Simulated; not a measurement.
Spin states of [Cl4HSi2]+, started from a rough xTB geometry. Each multiplicity (1, 3) was relaxed separately from this start (or a copy with other small noise):

```xyz
7

Cl     2.6080    -1.2883    -0.2316
Si     1.3161     0.1324    -0.3083
Si    -1.0664    -0.0280     0.2397
Cl    -1.1430    -0.6159     2.1318
Cl    -1.8271    -1.3826    -1.0359
Cl    -1.7602     1.7697    -0.0819
H      1.8726     1.4127    -0.7138
```

Charge 1. Energies are electronic, without zero-point terms. Only these multiplicities were tried. The multiplicity alone is fixed; the spatial state is the one that the search reached.

Task: What spin state does PBE/def2-TZVP (unrestricted) prefer here?

Result: Singlet < triplet. The singlet lies lowest; the triplet follows 47.8 kcal/mol above it.

| state | ΔE (kcal/mol) | <S²> | point group | bonding | Hessian |
|---|---|---|---|---|---|
| singlet | 0.0 | 0.00 | C1 | Cl[Si@H]1[Cl+][Si]1(Cl)Cl | minimum |
| triplet | 47.8 | 2.00 | C1 | bonds as at the start (no Cl bridge) | very flat minimum (lowest mode 17 cm⁻¹; its symmetry is not resolved) |

- singlet: The relaxation first stopped at an unbridged saddle point (43i cm⁻¹); displaced along that mode and relaxed again, it reached this Cl-bridged minimum. Distances (Å): Cl1–Si2 1.999, Si2–Si3 2.289, Si2–Cl5 2.224, Si2–H7 1.482, Si3–Cl4 1.997, Si3–Cl5 2.355, Si3–Cl6 1.998; angles (°): Cl1–Si2–Si3 120.5, Cl1–Si2–Cl5 112.1, Cl1–Si2–H7 116.1, Si3–Si2–Cl5 62.9, Si3–Si2–H7 121.7, Cl5–Si2–H7 107.3, Si2–Si3–Cl4 121.4, Si2–Si3–Cl5 57.2 (the first ones only).
- triplet: Distances (Å): Cl1–Si2 2.019, Si2–Si3 2.612, Si2–H7 1.515, Si3–Cl4 2.014, Si3–Cl5 2.004, Si3–Cl6 2.020; angles (°): Cl1–Si2–Si3 103.4, Cl1–Si2–H7 114.3, Si3–Si2–H7 91.4, Si2–Si3–Cl4 100.8, Si2–Si3–Cl5 111.1, Si2–Si3–Cl6 95.2, Cl4–Si3–Cl5 115.8, Cl4–Si3–Cl6 114.6 (the first ones only).
